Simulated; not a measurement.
Reactions of `B[Se][AlH][CH3]`.

Program: an electronic-structure code. Geometries: PBE0-D4/def2-TZVP. ΔE: electronic, gas phase. CBS: MP2 limit from def2 TZ/QZ plus the TZ coupled-cluster correction, frozen cores. This one scheme is used for every species. Functionals use def2-TZVPP. def2 core potentials past Kr. For Br, Se, Sn outer-core shells are correlated without core-valence functions, which leaves a few kJ/mol of doubt a bond. Scalar relativity is left out up to krypton. One conformer a species, not always the lowest. Close contacts that the SMILES don't draw, and that count in the energies: H···Al 1.94 Å in `B[Se][AlH][CH3]`; Br···Al 2.67 Å in `[CH3][AlH][SiH2]Br`; S···Al 2.56 Å in `[CH3][AlH][O]CS`.

| reaction | PBE0-D4 (kJ/mol) | ωB97X-V (kJ/mol) | CCSD/CBS(def2) (kJ/mol) | MP2/CBS(def2) (kJ/mol) |
| --- | --- | --- | --- | --- |
| `B[Se][AlH][CH3]` + `CF` → `B[Se]CF` + `[CH3][AlH2]` | 174 | 163 | 173 | 183 |
| `B[Se][AlH][CH3]` + H₂S → `[CH3][AlH][SH]` + `B[SeH]` | 5 | -3 | 2 | 10 |
| `B[Se][AlH][CH3]` + `CBS` → `[CH3][AlH][BH]S` + `B[Se]C` | 199 | 193 | 199 | 214 |
| `B[Se][AlH][CH3]` + `C[SiH2][SiH2][SeH]` → `B[Se][SiH2]C` + `[CH3][AlH][SiH2][SeH]` | 67 | 61 | 61 | 69 |
| `B[Se][AlH][CH3]` + `NC[SiH3]` → `[CH3][AlH][NH]C[SiH3]` + `B[SeH]` | 35 | 23 | 27 | 36 |
| `B[Se][AlH][CH3]` + `C[SiH2]Br` → `B[Se]C` + `[CH3][AlH][SiH2]Br` | 157 | 160 | 170 | 181 |
| `B[Se][AlH][CH3]` + `C[SiH2]C` → `[CH3][AlH][CH3]` + `B[Se][SiH2]C` | 70 | 64 | 66 | 70 |
| `B[Se][AlH][CH3]` + `O[SiH2][SiH3]` → `[CH3][AlH][O][SiH2][SiH3]` + `B[SeH]` | -32 | -48 | -45 | -34 |
| `B[Se][AlH][CH3]` + `[OH][SnH3]` → `[CH3][AlH][SnH2][OH]` + `B[SeH]` | 79 | 77 | 76 | 88 |
| `B[Se][AlH][CH3]` + `OCS` → `[CH3][AlH][O]CS` + `B[SeH]` | -37 | -46 | -37 | -33 |

Problem. Give the CCSD(T)/CBS values in the same order. (Estimate.)

Solution. The program gave: 176, 7, 201, 66, 31, 169, 69, -39, 81, -36 kJ/mol.

Largest T1 diagnostic: 0.014, for `[CH3][AlH][BH]S`.

Wall-clock times of runs on species here (3 to 15 atoms): PBE0-D4/def2-TZVPP single point (25 runs), 0.25 to 7.5 s each on 2 to 4 threads; wB97X-V/def2-TZVPP single point (25 runs), 0.45 to 17 s each on 2 to 4 threads; CCSD(T)/def2-TZVPP single point (25 runs), 0.3 s to 18 min each on 2 to 4 threads, plus one NVIDIA H100 GPU for 2 of the runs; PBE0-D4/def2-TZVP vibrational analysis (19 runs), 2.9 s to 3.3 min each on 2 to 4 threads. They ran on various AMD EPYC, Arm Neoverse and Intel Xeon processors (where recorded). Some hosts and some GPUs were shared with other jobs. The program was a development build.
